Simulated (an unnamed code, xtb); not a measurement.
One start relaxed at several levels (xtb for GFN2-xTB, else the unnamed code in def2-TZVP; the unnamed code runs restricted): H6O3Si2 (intended: SMILES O[Si](O)(O)[SiH3]), flat 2D drawing with 0.05 A of noise.

```xyz
11

O      1.6394     0.0828    -0.8536
Si     0.2045    -0.2537     0.1099
O     -1.4109    -0.4489     1.0906
O      0.9344    -1.5518     1.0372
Si    -0.5716     1.1683    -0.8831
H      2.5587    -0.5528    -0.6826
H     -1.4378    -1.1384     1.6952
H      0.4597    -2.0290     1.7754
H     -1.8193     1.0510    -0.0656
H      0.6148     1.3713    -1.6142
H     -1.1717     2.3012    -1.6090
```
Charge 0, spin multiplicity 1.

Saddle points are followed down their imaginary modes. Bonds are judged by distance (1.2 times the sum of covalent radii, 1.32 for bridging hydrogen, 1.5 where pieces are held stiffly; atoms across a flat four-ring of two O, N, S or halogen bridges, and doubly bridged s-block atoms, are not joined).

```
level                                                                                    first stationary point  lowering from it (kcal/mol)  final structure  point group  O–Si bonds (Å)  Si–Si bonds (Å)   O–H bonds (Å)  lowest mode (cm⁻¹)  rough cost (core-s, shared machine)
--------  -----------------------------------------------------------------------------------------------------  ---------------------------  ---------------  -----------  --------------  ---------------  --------------  ------------------  -----------------------------------
GFN2-xTB  probably a shallow saddle point (24i cm⁻¹; another run reaches a lower structure with the same bonds)                          0.0       same bonds           C1  1.627 to 1.644            2.284  0.952 to 0.955                  20                                    -
PBE                                                                                                     minimum                          0.0       same bonds           C1  1.653 to 1.667            2.349  0.970 to 0.972                  89                                  800
PBE0                                                                                                    minimum                          0.0       same bonds           C1               ?                ?               ?                  91                                 1000
```

Estimate the withheld PBE0 entries.


- PBE0, O–Si bonds (Å): 1.635 to 1.647
- PBE0, Si–Si bonds (Å): 2.340
- PBE0, O–H bonds (Å): 0.958 to 0.960
